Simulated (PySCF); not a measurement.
A mixed set of molecules. Method used: TDDFT PBE0/def2-SVPD, vertical, gas phase, core orbitals frozen in the response in PySCF. Geometries: GFN2-xTB; one conformer of each isolated species. Triplets are in the Tamm–Dancoff approximation. Ions are computed without counter-ions or solvent.

Task: Rank by computed HOMO energy, highest first.
A. `C(#[O+])C[S@@](=O)C`
B. `C/C=C(\C)OCC`
C. `CC[C@H](C)CC=O`
D. `CC[C@@H]1COC(=O)O1`
E. `[H]/N=C\CC=S`
F. `C[C@H](C=O)COC=O`
G. `C([C@@H]1C(=C1)C#C)F`
H. `C=C[C@@H](Cl)CF`

Result: B (-6.10 eV), E (-6.78 eV), G (-7.26 eV), C (-7.38 eV), F (-7.74 eV), H (-8.04 eV), D (-8.66 eV), A (-13.11 eV).

```
            SMILES  HOMO (eV)  f (S1)  T1 (eV)  α (au)  S1 (eV)    S1 mainly
      C/C=C(\C)OCC      -6.10   0.004     4.27    80.1     5.76    H→L (95%)
      [H]/N=C\CC=S      -6.78   0.001     1.88    67.1     2.41    H→L (99%)
  C#CC1=C[C@@H]1CF      -7.26   0.001     3.07    71.7     4.76  H-1→L (96%)
    CC[C@H](C)CC=O      -7.38   0.000     3.65    76.4     4.30    H→L (99%)
  C[C@H](C=O)COC=O      -7.74   0.000     3.70    69.2     4.34    H→L (98%)
   C=C[C@@H](Cl)CF      -8.04   0.033     4.50    63.3     6.94  H→L+1 (64%)
CC[C@@H]1COC(=O)O1      -8.66   0.000     6.69    67.5     7.18  H→L+4 (49%)
  C[S@](=O)CC#[O+]     -13.11   0.020     2.36    62.6     3.19    H→L (87%)
```

H and L stand for HOMO and LUMO.

Cost: 8 timed runs behind this (TDDFT PBE0/def2-SVPD; inputs of 10 to 19 atoms) took 11 to 89 s of wall time each (median 38 s), on one thread of various Arm Neoverse and Intel Xeon processors (where recorded). Some hosts were shared with other jobs, which can slow a run.
